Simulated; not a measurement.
Sg4.25+, 101.75 electrons, occupied as [Rn] 5f14 6d(up 1, down 0.75) (fractional occupations, a model configuration).

Calculated with a radial shooting solver on a logarithmic mesh with Libxc functionals: scalar-relativistic Kohn-Sham, PBE, spin-polarised, spherical densities, finite nucleus; Fermi nuclear charge, rms radius 5.97 fm (estimated from 0.836 A^(1/3) + 0.57 fm).

Energy parts (hartree):
total: -40450.8605
kinetic: 51245.4289
electron-nucleus: -105589.5647
Hartree: 14506.1060
exchange-correlation: -612.8307

Orbitals (lengths in bohr, moments of r in powers of bohr):
1s down: occ. 1; eigenvalue (hartree) -6091.026; <r^4> 8.798e-08
1s up: occ. 1; eigenvalue (hartree) -6091.026; <r^4> 8.798e-08
2s up: occ. 1; eigenvalue (hartree) -1208.660; <r^4> 0.00001112
2s down: occ. 1; eigenvalue (hartree) -1208.659; <r^4> 0.00001112
2p up: occ. 3; eigenvalue (hartree) -942.5089; <r^4> 0.00001216
2p down: occ. 3; eigenvalue (hartree) -942.5087; <r^4> 0.00001216
3s up: occ. 1; eigenvalue (hartree) -319.8186; <r^4> 0.0003926
3s down: occ. 1; eigenvalue (hartree) -319.8185; <r^4> 0.0003926
3p up: occ. 3; eigenvalue (hartree) -248.1477; <r^4> 0.0005379
3p down: occ. 3; eigenvalue (hartree) -248.1476; <r^4> 0.0005379
3d up: occ. 5; eigenvalue (hartree) -199.3380; <r^4> 0.0004271
3d down: occ. 5; eigenvalue (hartree) -199.3378; <r^4> 0.0004271
4s up: occ. 1; eigenvalue (hartree) -89.40092; <r^4> 0.007439
4s down: occ. 1; eigenvalue (hartree) -89.40072; <r^4> 0.007439
4p up: occ. 3; eigenvalue (hartree) -66.14457; <r^4> 0.01138
4p down: occ. 3; eigenvalue (hartree) -66.14439; <r^4> 0.01138
4d up: occ. 5; eigenvalue (hartree) -47.54254; <r^4> 0.01387
4d down: occ. 5; eigenvalue (hartree) -47.54232; <r^4> 0.01387
4f up: occ. 7; eigenvalue (hartree) -29.48159; <r^4> 0.01322
4f down: occ. 7; eigenvalue (hartree) -29.48139; <r^4> 0.01322
5s up: occ. 1; eigenvalue (hartree) -22.89993; <r^4> 0.1138
5s down: occ. 1; eigenvalue (hartree) -22.89944; <r^4> 0.1138
5p up: occ. 3; eigenvalue (hartree) -15.30249; <r^4> 0.2006
5p down: occ. 3; eigenvalue (hartree) -15.30208; <r^4> 0.2006
5d up: occ. 5; eigenvalue (hartree) -8.73271; <r^4> 0.3654
5d down: occ. 5; eigenvalue (hartree) -8.73231; <r^4> 0.3653
6s up: occ. 1; eigenvalue (hartree) -4.94960; <r^4> 2.358
6s down: occ. 1; eigenvalue (hartree) -4.94676; <r^4> 2.353
6p up: occ. 3; eigenvalue (hartree) -3.07613; <r^4> 5.865
6p down: occ. 3; eigenvalue (hartree) -3.07053; <r^4> 5.851
5f up: occ. 7; eigenvalue (hartree) -2.71740; <r^4> 1.353
5f down: occ. 7; eigenvalue (hartree) -2.71603; <r^4> 1.347
6d up: occ. 1; eigenvalue (hartree) -1.58645; <r^4> 23.44
6d down: occ. 0.75; eigenvalue (hartree) -1.57881; <r^4> 23.50

The highest occupied level is 6d down at -42.962 eV. The spin density at the nucleus is -9.543 e/bohr^3 (1s -0.030, 2s -0.465, 3s 0.172, 4s 0.266, 5s 0.118, 6s -9.605). Spin moment in Bohr magnetons: 0.25.

The run behind this needed 0.31 s on one thread (processor not recorded).
